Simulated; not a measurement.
Fm4+, 96 electrons, occupied as [Rn] 5f9.75 7s0.25 (fractional occupations, a model configuration). Calculated with a radial shooting solver on a logarithmic mesh with Libxc functionals: scalar-relativistic Kohn-Sham, revPBE, spin-unpolarised, spherical densities, finite nucleus; Fermi nuclear charge, rms radius 5.89 fm (estimated from 0.836 A^(1/3) + 0.57 fm).

Normalised radial functions P(r) = r R(r), r in bohr:

r               6p
0.0005824   0.0014
0.0007957   0.0023
0.001087    0.0038
0.001473    0.0060
0.002013    0.0098
0.002728    0.0156
0.003726    0.0249
0.005091    0.0391
0.006899    0.0596
0.009426    0.0888
0.01288     0.1257
0.01745     0.1634
0.02384     0.1886
0.03257     0.1728
0.04414     0.0885
0.06031    -0.0708
0.08173    -0.2259
0.1117     -0.2322
0.1525      0.0139
0.2067      0.3147
0.2824      0.2707
0.3858     -0.2114
0.5229     -0.5255
0.7144     -0.1352
0.976       0.6230
1.323       0.9802
1.807       0.7606
2.449       0.3479
3.346       0.0867
4.571       0.0101
6.195       0.0005
8.463       0.0000

6p: eigenvalue -68.798 eV, 4 radial nodes at r = 0.0532, 0.151, 0.342, 0.756 bohr, <r> = 1.50 bohr, 90 % of the charge inside 2.14 bohr.

Time and hardware: the run behind this took 0.17 s of wall time on one thread (processor not recorded).
